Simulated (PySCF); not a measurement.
Peak assignment

Structure with atom numbers: `[CH2:1]=[C:2]([CH3:3])[SiH2:4][O:5]/[C:6]([C:7]#[N:8])=[CH:9]/[CH3:10]` (H(Xn): hydrogen on atom n). Ha(C1) is cis to C3; Hb(C1) is trans to C3.

- shieldings: GIAO PBE0/pcSseg-1
- geometry: GFN2-xTB
- code: PySCF
- a single conformation, no solvent model, equivalent nuclei averaged, relativity neglected

δ = σ(ref) − σ, references computed at the same level: TMS for ¹³C (186.93 ppm) and ¹H (31.72 ppm).

**Question.** Assign these signals to the numbered atoms. ¹³C{¹H} NMR (computed): δ 143.6 (C), 138.1 (CH2), 135.3 (C), 127.1 (CH), 119.3 (C), 23.7 (CH3), 17.3 (CH3).

**Answer.** 
| δ (ppm) | atoms | environment | reason |
| --- | --- | --- | --- |
| 143.6 | C2 | fully substituted alkene carbon | an sp2 carbon of a C=C bond |
| 138.1 | C1 | terminal =CH2 carbon | as expected for a trigonal carbon in a double bond |
| 135.3 | C6 | alkene carbon bearing oxygen | an sp2 carbon further deshielded by the attached heteroatom |
| 127.1 | C9 | β carbon of an enol-ether or enamine type C=C | – |
| 119.3 | C7 | nitrile carbon | this is the usual window of a C≡N carbon, which has no attached hydrogen |
| 23.7 | C3 | allylic methyl carbon | a saturated carbon with 1 carbon neighbour and no heteroatom attached |
| 17.3 | C10 | allylic methyl carbon | – |

**Question.** Assign these signals to the numbered atoms. ¹H NMR (300 MHz, computed): δ 6.39 (br s, 1H), 6.18 (br s, 1H), 5.62 (q, 1H), 5.05 (s, 2H), 2.16 (d, 3H), 1.92 (s, 3H).

**Answer.** 
```tsv
δ (ppm)	atoms	environment	reason
6.39	Ha(C1)	hydrogen on a terminal =CH2 carbon	attached to an sp2 carbon and in the plane of the double bond
6.18	Hb(C1)	hydrogen on a terminal =CH2 carbon	–
5.62	H(C9)	hydrogen on a β carbon of an enol-ether or enamine type C=C	olefinic region
5.05	H(Si4)	hydrogen on a silicon bonded to C, O	–
2.16	H(C10)	hydrogen on an allylic methyl carbon	allylic position
1.92	H(C3)	hydrogen on an allylic methyl carbon	–
```

Shifts are as computed. Against solution values, carbons near 30 ppm lie about +3 ppm off and those near 130 ppm about +5 ppm. Of 1309 compounds with measured shifts, 239 miss one by over three times the rms of a fit or turn the order of signals round; such compounds aren't used in these exercises. No couplings were computed; multiplicities are counted from neighbouring protons, with m where these are inequivalent, close in shift, in a saturated or five-membered ring or joined by F or P, and br s for small geminal =CH2 splittings.

The PBE0/pcSseg-1 NMR shielding run behind this (21 atoms in its input) took 1.7 min of wall time on one thread of Arm Neoverse N1, with a peak memory of 1.1 GiB. The host was shared with other jobs, which can slow a run.
